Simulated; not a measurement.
Ac65+, 24 electrons, occupied as [Ar] 3d5 6p1 (not the ground configuration). Calculated with a radial shooting solver on a logarithmic mesh with Libxc functionals: scalar-relativistic Kohn-Sham, r2SCAN, spin-polarised, spherical densities, finite nucleus; open shells are filled with parallel spins first (spin-orbit coupling, left out, can overturn this in heavy ions); meta-GGA in the generalised Kohn-Sham scheme; Fermi nuclear charge, rms radius 5.6697 fm.

Normalised radial functions P(r) = r R(r), r in bohr:

r,3s down,3p up
0.001088,0.5646,0.0224
0.001417,0.6658,0.0343
0.001845,0.7758,0.0523
0.002384,0.8859,0.0787
0.003104,0.9943,0.1195
0.004042,1.0824,0.1802
0.005263,1.1278,0.2694
0.006853,1.0992,0.3974
0.008852,0.9649,0.5687
0.01153,0.6786,0.8011
0.01501,0.2186,1.0861
0.01954,-0.3981,1.3950
0.02545,-1.0765,1.6563
0.03287,-1.6032,1.7447
0.0428,-1.7283,1.5003
0.05574,-1.1635,0.7714
0.07258,0.1193,-0.4284
0.09375,1.6593,-1.7492
0.1221,2.7873,-2.7066
0.159,2.8253,-2.7530
0.207,1.9059,-1.9405
0.2695,0.8283,-0.9096
0.3482,0.2230,-0.2718
0.4533,0.0301,-0.0426
0.5903,0.0018,-0.0030
0.7686,0.0000,-0.0001
1.001,0.0000,0.0000
1.293,0.0000,0.0000
1.684,0.0000,0.0000
2.192,0.0000,0.0000

3s down: eigenvalue -9172.4 eV, 2 radial nodes at r = 0.0166, 0.0711 bohr, <r> = 0.150 bohr, 90 % of the charge inside 0.218 bohr. 3p up: eigenvalue -8312.3 eV, 1 radial node at r = 0.0666 bohr, <r> = 0.151 bohr, 90 % of the charge inside 0.224 bohr.

Run time: the calculation behind this needed 0.13 s of wall time on one thread (processor not recorded).
